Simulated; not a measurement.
Species: Mt. Configuration: [Rn] 5f14 6d7 7s2 (a chosen configuration; the ground configuration is not known).

Method: Dirac Kohn-Sham, RPBE, spin-unpolarised, spherical densities, point nucleus; open shells are shared between the two j in proportion to 2j + 1; computed with a radial shooting solver on a logarithmic mesh with Libxc functionals.

Energy parts (eV):
part                       energy
total                 -1199179.28
kinetic                1693895.58
electron-nucleus      -3305954.40
Hartree                 431071.35
exchange-correlation    -18191.81

Orbitals (lengths in bohr, moments of r in powers of bohr; <r^-3> diverges for s and p1/2; r(90%) holds 90 % of the orbital's charge):
\begin{tabular}{lrrrrr}
orbital & occ. & eigenvalue (eV) & r(90%) & <r^4> & <r^-3> \\ \hline
1s1/2 & 2 & -178941.9 & 0.0195 & 7.270e-08 & - \\
2s1/2 & 2 & -35877.09 & 0.0681 & 8.911e-06 & - \\
2p1/2 & 2 & -34716.01 & 0.0578 & 4.789e-06 & - \\
2p3/2 & 4 & -25379.05 & 0.0751 & 0.00001329 & 66650 \\
3s1/2 & 2 & -9525.808 & 0.166 & 0.0003210 & - \\
3p1/2 & 2 & -9011.670 & 0.159 & 0.0002638 & - \\
3p3/2 & 4 & -6767.037 & 0.190 & 0.0005507 & 17870 \\
3d3/2 & 4 & -6036.461 & 0.169 & 0.0003333 & 3232 \\
3d5/2 & 6 & -5641.904 & 0.177 & 0.0004028 & 2203 \\
4s1/2 & 2 & -2671.955 & 0.344 & 0.006082 & - \\
4p1/2 & 2 & -2432.193 & 0.343 & 0.005959 & - \\
4p3/2 & 4 & -1799.920 & 0.402 & 0.01126 & 5169 \\
4d3/2 & 4 & -1447.684 & 0.399 & 0.01079 & 909.3 \\
4d5/2 & 6 & -1343.207 & 0.415 & 0.01260 & 598.2 \\
4f5/2 & 6 & -880.1288 & 0.399 & 0.01060 & 161.1 \\
4f7/2 & 8 & -849.7594 & 0.406 & 0.01140 & 146.7 \\
5s1/2 & 2 & -668.7565 & 0.673 & 0.09082 & - \\
5p1/2 & 2 & -565.5094 & 0.693 & 0.1014 & - \\
5p3/2 & 4 & -389.0760 & 0.812 & 0.1921 & 1434 \\
5d3/2 & 4 & -244.5795 & 0.882 & 0.2640 & 224.9 \\
5d5/2 & 6 & -219.3683 & 0.920 & 0.3127 & 144.7 \\
5f5/2 & 6 & -51.8513 & 1.17 & 0.8335 & 27.07 \\
5f7/2 & 8 & -46.9451 & 1.20 & 0.9314 & 24.10 \\
6s1/2 & 2 & -112.0658 & 1.41 & 1.749 & - \\
6p1/2 & 2 & -77.2036 & 1.54 & 2.486 & - \\
6p3/2 & 4 & -43.6073 & 1.91 & 5.861 & 251.6 \\
6d3/2 & 2.8 & -7.2181 & 2.91 & 33.33 & 20.96 \\
6d5/2 & 4.2 & -5.0169 & 3.24 & 52.91 & 11.97 \\
7s1/2 & 2 & -8.1631 & 3.95 & 107.6 & - \\
7p1/2 & 0 & -2.4609 & 5.77 & 480.9 & - \\
\end{tabular}

The highest occupied level is 6d5/2 at -5.017 eV. The density falls to 0.001 e/bohr^3 at r = 4.55 bohr.

Cost: the calculation behind this needed 0.28 s (wall time) on one thread (processor not recorded).
